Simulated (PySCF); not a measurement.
Constitutional and geometric isomers with formula CH5BN2. Isolated molecules, 0 K electronic values unless said otherwise. One relaxed conformer stands for each flexible species; it need not be the lowest. Strings in code marks are SMILES.

B3LYP has the VWN-RPA correlation part, as in Gaussian. Delta-SCF ions had no search for a lower state. Excitations are Tamm–Dancoff values on a coarser integration grid. The basis has no diffuse functions, so Rydberg states are missing or too high.

A: `C=NBN` (C–N–B–N torsion -91°, N–B–N–H torsion -173°)
B: `[H]/N=C(\B)N` (H–B–C–N torsion -122°, N–C–N–H torsion 7°)
C: `NC(N)=B` (N–C–N–H torsion -64°, N–C–N–H torsion -64°)
D: `N(=B)CN` (B–N–C–N torsion -12°, N–C–N–H torsion -177°)

Order them by S1–T1 gap (TDA) (lowest first) at the level PySCF with B3LYP-D3(BJ)/def2-TZVP.

D (0.41 eV), C (0.54 eV), A (0.61 eV), B (0.83 eV)
